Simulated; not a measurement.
Reaction (ligand exchange at the Si–C bond): `O=COC(F)[SiH3]` + `C[O][Al]([OH])[OH]` → `C[O][Al]([OH])[O][SiH3]` + `O=COCF`

Calculated with an electronic-structure code (gas phase, PBE0-D4/def2-TZVP geometries, no zero-point term in ΔE). CCSD(T)/CBS adds triple-zeta CCSD(T) − MP2 to the extrapolated MP2 energy (def2 sets, frozen cores). This one scheme is used for every species. DFT in def2-TZVPP. B3LYP here is the variant with VWN-RPA as its local correlation; programs differ in this. Each species was taken in one conformer, which may not be the lowest.

**Question.** Is it downhill or uphill in electronic energy at CCSD(T)/CBS, and by how much? (Estimate.)

**Answer.** Computed: Downhill: ΔE = -137.3 kJ/mol.

**Question.** What do these levels give: PBE-D4, B3LYP-D4, ωB97X-V, r2SCAN, B3LYP, HF/def2-TZVPP, SCS-MP2/def2-TZVPP, CCSD/def2-TZVPP, CCSD(T)/def2-TZVPP, MP2/def2-QZVPP, HF/CBS(def2), MP2/CBS(def2)? (An estimate is asked.)

**Answer.** The program gave: PBE-D4 -119.4, B3LYP-D4 -137.3, ωB97X-V -135.4, r2SCAN -135.0, B3LYP -138.6, HF/def2-TZVPP -167.3, SCS-MP2/def2-TZVPP -146.9, CCSD/def2-TZVPP -144.0, CCSD(T)/def2-TZVPP -139.8, MP2/def2-QZVPP -142.2, HF/CBS(def2) -169.5, MP2/CBS(def2) -140.5 kJ/mol.

Largest T1 diagnostic among the species: 0.015.

From PBE to PBE0 (25 % exact exchange), in def2-TZVPP and without D4, ΔE moves by −10.8 kJ/mol. In def2-TZVPP, CCSD(T) changes the Hartree–Fock value by +27.5 kJ/mol (the triples alone add +4.2 kJ/mol) and MP2 changes it by +24.4 kJ/mol.

Wall-clock times of runs on species here (8 to 13 atoms): PBE-D4/def2-TZVPP single point (4 runs), 1.8 to 3 s each on 2 to 4 threads, plus one NVIDIA H100 GPU for one of the runs; PBE0-D4/def2-TZVP vibrational analysis (2 runs), 93 s to 1.9 min each on 2 to 4 threads, plus one NVIDIA H100 GPU for one of the runs. They ran on AMD EPYC 7R13 or Arm Neoverse V1. The hosts and some GPUs were shared, and the program was a development build.
